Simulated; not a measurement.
Harmonic frequencies (cm⁻¹) at PBE0-D4/def2-TZVP from the program: 48, 76, 89, 117, 172, 233, 355, 432, 453, 565, 617, 793, 795, 845, 855, 924, 1009, 1038, 1056, 1059, 1104, 1217, 1318, 1325, 1446, 1452, 1454, 1658, 2548, 2684, 3032, 3094, 3119, 3127, 3139, 3219.

Each molecule was computed in one conformer, which needn't be the lowest.

(1) Which molecule is it?
A. `COC(O)(Cl)Cl`
B. `C[Te][SiH2]N`
C. `C=CBB(C)S`
D. `N=C1OB1N`

Answers

(1) C.

Wall times of runs on species here: PBE0-D4/def2-TZVP vibrational analysis (4 runs), 1.9 to 2.8 min each. They ran on 2 to 4 threads of various Arm Neoverse and Intel Xeon processors. Shared hosts; development build.
